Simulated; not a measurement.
The structure below was handed to an optimiser as a first guess. ZrBr4 (intended: SMILES [Br][Zr]([Br])([Br])[Br]), every atom displaced at random, sigma 0.30 A.

```xyz
5

Zr     0.3161     0.0202     0.3474
Br     1.4823    -0.3132    -1.4368
Br     0.5461     0.3373     2.4044
Br    -1.0074     1.5716    -0.7408
Br    -1.3371    -1.6159    -0.5742
```
Charge 0, spin multiplicity 1.

### Question
Does this structure survive relaxation with PBE/def2-TZVP with def2 ECPs, restricted, and what comes out?

### Answer
After 6 energy evaluations the energy has fallen by 107.3 kcal/mol and the intended bonds are there. The end point (Td): minimum.

Final geometry:
```xyz
5

Zr     0.0001    -0.0001     0.0003
Br     2.0313    -0.3209    -1.3922
Br     0.6563     0.2147     2.3861
Br    -1.1809     2.0617    -0.7223
Br    -1.5068    -1.9554    -0.2719
```

Bonds are judged by distance (1.2 times the sum of covalent radii, 1.32 for bridging hydrogen, 1.5 where pieces are held stiffly; atoms across a flat four-ring of two O, N, S or halogen bridges, and doubly bridged s-block atoms, are not joined).
